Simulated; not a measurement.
Input (wB97X-V/def2-TZVP):

Input:
```yaml
crystal:
  periodic: [false, false, false]
  atoms:
    - {symbol: Rb, position_ang: [-0.00000000, -0.00000000, -1.92032908]}
    - {symbol: I, position_ang: [0.00000000, 0.00000000, 1.34060710]}
basis:
  gaussian:
    orbitals: def2-TZVP
hamiltonian:
  xc: {name: wB97X-V}
relax: {f_tol: 0.003, max_steps: 100}
```

Output:

```
Functional definition: wB97X-V
integrals: 0.06 GiB planned
713 factors; their error is unknown
integrals: 0.09 GiB planned
294 factors; integrals over basis functions are off by at most 4.5e-6 eV
mean field: 0.40 GiB planned
mean field evaluation 1: about -8757.4948 eV, gradient 1.4e1 eV
mean field evaluation 2: about -8758.1692 eV, gradient 1.0e1 eV
mean field evaluation 4: about -8758.3308 eV, gradient 1.8e-1 eV
mean field evaluation 8: about -8758.5150 eV, gradient 4.6e-1 eV
mean field evaluation 16: about -8758.5151 eV, gradient 6.1e-5 eV
mean field -8758.51514638 eV, -321.8694948948 hartree, gradient 6.1e-5 eV, S^2 0.000000; 0 other end points of the search recorded, 0 dependent functions left out
the calculation of the forces begins
reference -8758.51514373 eV, -321.8694947972 hartree; 17, 17 occupied and 66, 66 virtual orbitals, 713 factors
relax step   1: F+E_penalty+E_count = -8758.51514638 eV  Δ(F+E_penalty+E_count) = +0.000e0 eV  max|allowed force component| = 7.193e-2 eV/Å  Δτ_max = 0.0000 Å  (27 SCF iters, accepted)
these checks for a lower state are left out or cut short: starts, cluster_reference, orbital_swaps, neighbouring_geometries, increment
integrals: 0.06 GiB planned
713 factors; their error is unknown
integrals: 0.09 GiB planned
294 factors; integrals over basis functions are off by at most 4.5e-6 eV
mean field: 0.40 GiB planned
mean field -8758.51572488 eV, -321.8695161541 hartree, gradient 9.1e-6 eV, S^2 0.000000; 0 other end points of the search recorded, 0 dependent functions left out
the calculation of the forces begins
reference -8758.51572223 eV, -321.8695160568 hartree; 17, 17 occupied and 66, 66 virtual orbitals, 713 factors
relax step   2: F+E_penalty+E_count = -8758.51572488 eV  Δ(F+E_penalty+E_count) = -5.785e-4 eV  max|allowed force component| = 3.783e-2 eV/Å  Δτ_max = 0.0053 Å  (34 SCF iters, accepted)
these checks for a lower state are left out or cut short: starts, cluster_reference, orbital_swaps, neighbouring_geometries, increment
integrals: 0.06 GiB planned
713 factors; their error is unknown
integrals: 0.09 GiB planned
294 factors; integrals over basis functions are off by at most 4.5e-6 eV
mean field: 0.40 GiB planned
mean field evaluation 32: about -8758.5159 eV, gradient 9.0e-6 eV
mean field -8758.51593926 eV, -321.8695240325 hartree, gradient 9.0e-6 eV, S^2 0.000000; 0 other end points of the search recorded, 0 dependent functions left out
the calculation of the forces begins
reference -8758.51593662 eV, -321.8695239356 hartree; 17, 17 occupied and 66, 66 virtual orbitals, 713 factors
relax step   3: F+E_penalty+E_count = -8758.51593926 eV  Δ(F+E_penalty+E_count) = -2.144e-4 eV  max|allowed force component| = 1.346e-3 eV/Å  Δτ_max = 0.0058 Å  (34 SCF iters, accepted)
integrals: 0.06 GiB planned
713 factors; their error is unknown
integrals: 0.09 GiB planned
294 factors; integrals over basis functions are off by at most 4.5e-6 eV
mean field: 0.40 GiB planned
mean field -8758.51593926 eV, -321.8695240325 hartree, gradient 9.2e-6 eV, S^2 0.000000; 1 other end points of the search recorded, 0 dependent functions left out
the calculation of the forces begins
reference -8758.51593662 eV, -321.8695239356 hartree; 17, 17 occupied and 66, 66 virtual orbitals, 713 factors
Total energy: -8758.51593662 eV, -321.8695239356 hartree
Atom 0 at     0.000000     0.000000    -1.909230 Å, force     0.000000    -0.000000    -0.001346 eV/Å
Atom 1 at    -0.000000    -0.000000     1.329508 Å, force    -0.000000     0.000000     0.001346 eV/Å
Dipole moment:    -0.000000     0.000000    -2.529508 e Å
```
